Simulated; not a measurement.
Wavefunction ladder for `C[C@H]1O[C@@H]1Br`

Cartesian coordinates in Å:
```
C -0.4960 -0.7595 -0.9749
C 0.4585 -0.1733 0.0115
O 0.8483 1.1953 -0.1974
C 0.0889 0.9004 0.9188
Br 0.9387 1.0692 2.6369
H 0.0209 -1.0043 -1.9058
H -1.3017 -0.0597 -1.2020
H -0.9307 -1.6797 -0.5774
H 1.2858 -0.8043 0.3296
H -0.9127 1.3158 0.9608
```

The species carries charge 0 and has multiplicity 1. Correlated methods include outer-core shells of Br, which these sets cover unevenly. Scalar relativity is left out up to krypton. Geometry: relaxed with PBE0-D4/def2-TZVP. Frozen core, restricted reference.

| basis | HF (Eh) | MP2 corr. | CCSD corr. | (T) | CCSD(T) total |
| --- | --- | --- | --- | --- | --- |
| def2-SVP | -2763.28270 | -0.82941 | -0.86279 | -0.02581 | -2764.17130 |
| def2-TZVPP | -2763.82279 | -1.01564 | -1.04145 | -0.04297 | -2764.90721 |
| def2-QZVPP | -2763.88094 | -1.38367 | – | – | – |

Wall times of runs on this molecule (10 atoms): PBE0-D4/def2-SVP single point, 0.55 s; CCSD(T)/def2-TZVPP single point, 63 s. They ran on 4 threads of AMD EPYC 9R45. The hosts were shared with other jobs. The program was a development build.
